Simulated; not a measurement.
Reactions of ClF2H2NSi, SMILES `N[Si](F)(F)Cl`.

Program: an electronic-structure code. Geometries: PBE0-D4/def2-TZVP. ΔE: electronic, gas phase. CBS: MP2 limit from def2 TZ/QZ plus the TZ coupled-cluster correction, frozen cores. This one scheme is used for every species. Double bonds are as drawn, so ΔE can hold a change between cis and trans. Functionals use def2-TZVPP. Open shells (•) are unrestricted, without spin–orbit coupling. Elements past krypton have def2 core potentials. For Br, Ge, Sn outer-core shells are correlated without core-valence functions, which leaves a few kJ/mol of doubt a bond. Scalar relativity is left out up to krypton. Each species was taken in one conformer, which may not be the lowest.

```tsv
reaction	PBE0-D4 (eV)	CCSD(T)/CBS(def2) (eV)
`N[Si](F)(F)Cl` + `F[C](F)F`• → `[NH][Si](F)(F)Cl`• + `FC(F)F`	0.44	0.37
`N[Si](F)(F)Cl` + `N[SiH2]CCl` → `N[SiH2]C[Si](N)(F)F` + Cl₂	1.74	1.80
`N[Si](F)(F)Cl` + `C[CH2][AlH][Br]` → `N[SiH](F)F` + `C[CH2][Al]([Cl])[Br]`	-0.68	-0.73
`N[Si](F)(F)Cl` + `N[SiH2][O][SnH3]` → `N[SiH2]O[Si](N)(F)F` + `[Cl][SnH3]`	-0.98	-0.95
`N[Si](F)(F)Cl` + `C[O][Sn][OH]` → `CO[Si](N)(F)Cl` + `[OH][Sn][F]`	-0.05	-0.03
`N[Si](F)(F)Cl` + `CO[SiH](C)[GeH3]` → `CO[Si](N)(F)F` + `C[SiH](Cl)[GeH3]`	-0.29	-0.30
`N[Si](F)(F)Cl` + `C/C=C\F` → `C[Si](F)(F)Cl` + `N/C=C\F`	0.68	0.79
`N[Si](F)(F)Cl` + `NC[SiH](Cl)Cl` → `F[Si](F)(Cl)[SiH](Cl)Cl` + `NCN`	1.39	1.53
```

Largest T1 diagnostic: 0.018, for `[OH][Sn][F]`.

Wall times of runs on species here (2 to 15 atoms): PBE0-D4/def2-TZVPP single point (25 runs), 0.6 to 8.5 s each on 2 to 8 threads, plus one NVIDIA H100 GPU for 3 of the runs; PBE0-D4/def2-TZVP vibrational analysis (18 runs), 4.2 s to 5.9 min each on 2 to 8 threads. They ran on various AMD EPYC, Arm Neoverse and Intel Xeon processors (where recorded). Some hosts and some GPUs were shared with other jobs. The program was a development build.
